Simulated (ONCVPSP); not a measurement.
# Transferability test, ONCV potential for aluminium

ONCVPSP 4.0.1 input, shortened (lines: element, Z, core and valence counts, functional; n l f; lmax; l rc ep ncon nbas qcut; lloc lpopt rc5 dvloc0; l nproj debl; icmod fcfact rcfact), LDA (Perdew-Wang 92), scalar-relativistic:

```
  Al 13.00    3    2  -001012      upf
    1    0    2.00
    2    0    2.00
    2    1    6.00
    3    0    2.00
    3    1    0.50
    1
    0    1.75    0.00    3    7    4.80
    1    1.75    0.00    4    8    4.80
    0    5    1.75    0.00
    0    0    0.40
    1    2    3.50
    1    0.65    0.00
```

Energies are relative to the spin-unpolarised reference configuration 3s2 3p0.5; without spin polarisation the order of configurations can differ from experiment.

```json
{"valence configuration": "3s2 3p1", "charge": "0", "ΔE all-electron (eV)": "-2.122", "error AE − PS (meV)": "+0.3"}
{"valence configuration": "3s2 3p0", "charge": "+1", "ΔE all-electron (eV)": "3.719", "error AE − PS (meV)": "+0.4"}
{"valence configuration": "3s1 3p0", "charge": "+2", "ΔE all-electron (eV)": "23.089", "error AE − PS (meV)": "+6.8"}
{"valence configuration": "3s1 3p2", "charge": "0", "ΔE all-electron (eV)": "3.033", "error AE − PS (meV)": "-0.6"}
```

Levels in the configuration 3s2 3p1:

```
level  all-electron (eV)  pseudo (eV)
   3s             -7.830       -7.832
   3p             -2.784       -2.785
```

The ONCVPSP run behind this took 2 s on one thread (processor not recorded).
